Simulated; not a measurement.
Born–Oppenheimer molecular dynamics of BH4ISi (7 atoms, charge 0, multiplicity 1). It starts from a relaxed structure.

The calculation used RKS B3LYP-D4/def2-SVP.

```json
{
  "ensemble": "NVT, Langevin thermostat",
  "time step": "0.5 fs",
  "steps asked": "150",
  "set temperature": "300 K",
  "friction": "0.05 /fs",
  "temperature schedule": "37 steps to 300 K, then 113 steps to 75 K",
  "seed": "18240"
}
```

Frames 1 fs apart, positions in Å, forces in eV/Å.

Velocities at 20.0 fs (Å/ps):

```
Si 1.57 -1.45 2.68
B 2.61 1.76 5.73
I 0.56 -0.62 -0.90
H -28.46 1.96 2.08
H 1.70 -29.78 -1.33
H 14.36 3.70 -16.12
H 2.73 -11.16 -4.10
```

```xyz
7
Properties=species:S:1:pos:R:3:forces:R:3 time_fs=20.0 energy_less_start_eV=0.049 T=191
Si -0.723 0.509 -0.173 0.15 -0.75 -0.29
B 0.899 -0.543 0.517 -0.21 0.02 0.49
I 2.088 -1.708 -0.784 0.15 -0.11 -0.32
H -1.805 -0.486 -0.592 0.42 0.30 0.08
H -0.372 1.367 -1.353 -0.02 -0.10 0.11
H -1.299 1.334 0.892 -0.18 0.37 0.33
H 1.264 -0.680 1.678 -0.30 0.26 -0.40
7
Properties=species:S:1:pos:R:3:forces:R:3 time_fs=21.0 energy_less_start_eV=0.065 T=179
Si -0.722 0.508 -0.171 -0.04 -1.06 -0.38
B 0.900 -0.541 0.525 -0.26 -0.06 0.15
I 2.088 -1.708 -0.785 0.10 -0.06 -0.28
H -1.834 -0.488 -0.588 0.66 0.47 0.19
H -0.373 1.341 -1.360 0.02 -0.01 0.02
H -1.285 1.344 0.882 -0.25 0.46 0.43
H 1.268 -0.690 1.669 -0.24 0.27 -0.13
7
Properties=species:S:1:pos:R:3:forces:R:3 time_fs=22.0 energy_less_start_eV=0.078 T=186
Si -0.722 0.507 -0.170 -0.18 -1.17 -0.31
B 0.900 -0.540 0.533 -0.33 -0.09 -0.27
I 2.089 -1.709 -0.786 0.06 -0.02 -0.24
H -1.853 -0.487 -0.585 0.78 0.55 0.27
H -0.380 1.317 -1.370 0.06 0.05 -0.04
H -1.267 1.362 0.882 -0.24 0.43 0.37
H 1.273 -0.698 1.659 -0.15 0.25 0.22
7
Properties=species:S:1:pos:R:3:forces:R:3 time_fs=23.0 energy_less_start_eV=0.084 T=234
Si -0.721 0.505 -0.168 -0.28 -1.13 -0.16
B 0.900 -0.540 0.542 -0.41 -0.10 -0.68
I 2.090 -1.710 -0.787 0.01 0.03 -0.17
H -1.862 -0.485 -0.581 0.81 0.58 0.33
H -0.387 1.288 -1.383 0.10 0.11 -0.09
H -1.245 1.390 0.883 -0.20 0.31 0.23
H 1.274 -0.696 1.653 -0.04 0.20 0.55
7
Properties=species:S:1:pos:R:3:forces:R:3 time_fs=24.0 energy_less_start_eV=0.088 T=249
Si -0.718 0.504 -0.166 -0.34 -0.98 -0.08
B 0.899 -0.540 0.552 -0.42 -0.13 -0.98
I 2.090 -1.710 -0.789 -0.04 0.08 -0.10
H -1.865 -0.482 -0.575 0.81 0.58 0.39
H -0.391 1.259 -1.401 0.11 0.12 -0.05
H -1.224 1.419 0.884 -0.15 0.17 0.06
H 1.271 -0.697 1.653 0.04 0.17 0.76
7
Properties=species:S:1:pos:R:3:forces:R:3 time_fs=25.0 energy_less_start_eV=0.086 T=281
Si -0.716 0.503 -0.164 -0.31 -0.80 -0.06
B 0.898 -0.539 0.561 -0.40 -0.20 -1.13
I 2.091 -1.710 -0.791 -0.09 0.14 -0.01
H -1.866 -0.471 -0.567 0.74 0.52 0.42
H -0.392 1.232 -1.419 0.13 0.11 0.00
H -1.198 1.450 0.880 -0.14 0.08 -0.04
H 1.263 -0.701 1.661 0.07 0.15 0.82
7
Properties=species:S:1:pos:R:3:forces:R:3 time_fs=26.0 energy_less_start_eV=0.080 T=240
Si -0.712 0.502 -0.162 -0.24 -0.58 -0.01
B 0.896 -0.540 0.570 -0.37 -0.25 -1.19
I 2.091 -1.710 -0.792 -0.13 0.18 0.06
H -1.863 -0.452 -0.559 0.61 0.39 0.42
H -0.394 1.205 -1.434 0.15 0.13 0.02
H -1.174 1.477 0.873 -0.12 0.00 -0.11
H 1.254 -0.704 1.672 0.09 0.14 0.81
7
Properties=species:S:1:pos:R:3:forces:R:3 time_fs=27.0 energy_less_start_eV=0.074 T=276
Si -0.709 0.501 -0.160 -0.07 -0.35 -0.03
B 0.895 -0.541 0.579 -0.32 -0.30 -1.19
I 2.091 -1.710 -0.792 -0.17 0.22 0.13
H -1.857 -0.431 -0.552 0.42 0.22 0.41
H -0.392 1.176 -1.452 0.17 0.13 0.09
H -1.155 1.504 0.862 -0.12 -0.05 -0.15
H 1.247 -0.708 1.685 0.09 0.13 0.74
7
Properties=species:S:1:pos:R:3:forces:R:3 time_fs=28.0 energy_less_start_eV=0.069 T=334
Si -0.708 0.500 -0.158 0.20 0.02 -0.04
B 0.891 -0.543 0.589 -0.20 -0.37 -0.99
I 2.091 -1.711 -0.793 -0.21 0.27 0.21
H -1.846 -0.409 -0.542 0.12 -0.01 0.36
H -0.390 1.152 -1.472 0.17 0.08 0.22
H -1.135 1.530 0.853 -0.10 -0.14 -0.23
H 1.244 -0.707 1.706 0.02 0.15 0.46
7
Properties=species:S:1:pos:R:3:forces:R:3 time_fs=29.0 energy_less_start_eV=0.078 T=335
Si -0.707 0.498 -0.157 0.60 0.36 0.00
B 0.886 -0.546 0.600 -0.04 -0.44 -0.74
I 2.090 -1.712 -0.793 -0.27 0.31 0.30
H -1.830 -0.387 -0.532 -0.26 -0.29 0.28
H -0.378 1.127 -1.486 0.16 0.07 0.31
H -1.110 1.554 0.843 -0.12 -0.18 -0.26
H 1.244 -0.701 1.732 -0.07 0.17 0.12
7
Properties=species:S:1:pos:R:3:forces:R:3 time_fs=30.0 energy_less_start_eV=0.097 T=278
Si -0.707 0.496 -0.156 0.98 0.57 0.04
B 0.883 -0.549 0.611 0.08 -0.48 -0.49
I 2.088 -1.712 -0.793 -0.31 0.34 0.38
H -1.819 -0.372 -0.521 -0.59 -0.52 0.20
H -0.360 1.103 -1.493 0.14 0.07 0.33
H -1.085 1.572 0.831 -0.15 -0.17 -0.25
H 1.247 -0.693 1.758 -0.15 0.18 -0.22
7
Properties=species:S:1:pos:R:3:forces:R:3 time_fs=31.0 energy_less_start_eV=0.114 T=314
Si -0.707 0.495 -0.156 1.25 0.64 0.09
B 0.878 -0.554 0.622 0.17 -0.46 -0.38
I 2.087 -1.712 -0.794 -0.34 0.36 0.45
H -1.813 -0.368 -0.503 -0.80 -0.63 0.15
H -0.344 1.079 -1.498 0.12 0.08 0.31
H -1.059 1.587 0.817 -0.20 -0.14 -0.21
H 1.245 -0.683 1.778 -0.19 0.16 -0.40
```

Of the whole run (75 fs, mean temperature of the second half 275 K): The schedule's set-point averaged 150 K over the second half and the system 275 K, so it lags behind the ramp. A run of 0.075 ps of so small a system gives no equilibrium averages.

Run time: 6 min on 1 thread of Arm Neoverse V1 (shared host), peak memory 0.14 GiB.
